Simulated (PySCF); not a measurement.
CHO2 (SMILES O=[C-]O), charge -1, singlet, geometry from GFN2-xTB; BHANDHLYP/def2-SVP (PySCF).

Starting point, a job that works:

PySCF was given this input:
```python
from pyscf import gto, scf, dft

mol = gto.M(
    atom='''
O    -1.06017647   -0.42035133   -0.00039719
C     0.00193940    0.63730099   -0.02155352
O     1.13549551    0.10277181    0.01219052
H    -0.61418871   -1.28316976    0.03497448
''',
    basis='def2-svp',
    charge=-1,
    verbose=4,
)

mf = dft.RKS(mol)
mf.xc = 'bhandhlyp'
mf.kernel()
```

It converges to -188.86625 Eh.

Edit:
```diff
 mf = dft.RKS(mol)
-mf.xc = 'bhandhlyp'
+mf.xc = '50*HF + 0.5*B88, LYP'
 mf.kernel()
```

Problem. What does the program do after this edit?

Solution. Exact exchange was typed in per cent. The run doesn't converge: `SCF not converged.`.

Edit:
```diff
 mf = dft.RKS(mol)
-mf.xc = 'bhandhlyp'
+mf = mf.define_xc_('0.5*HF + 0.5*B88, LYP', xctype='GGA')
 mf.kernel()
```

Problem. Predict the outcome of the edited job.

Solution. The hybrid was given through define_xc_ with an HF term. The run ends without an error, but the exact-exchange term is dropped: -177.96432 Eh against -188.86625 Eh for the correct input.
